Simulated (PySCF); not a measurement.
C5H7F, SMILES CC1=C(F)CC1.

Coordinates come from a PBE0-D3(BJ)/def2-SVP optimisation. This is a generated structure with no PubChem entry under its InChIKey; it may be hypothetical.

Vertical ionisation energy (IE) and electron affinity (EA) in eV. Rows of orbital energies are one-electron estimates. Where ΔSCF, EOM or ADC give a negative EA the extra electron is unbound and the value depends on the basis.

```
level                                          IE     EA
-------------------------------------------  ----  -----
−ε(HOMO), −ε(LUMO), ωB97X/def2-TZVP (PySCF)  8.96  -3.18
−ε(HOMO), −ε(LUMO), PBE/def2-TZVP (PySCF)    5.50   0.09
```
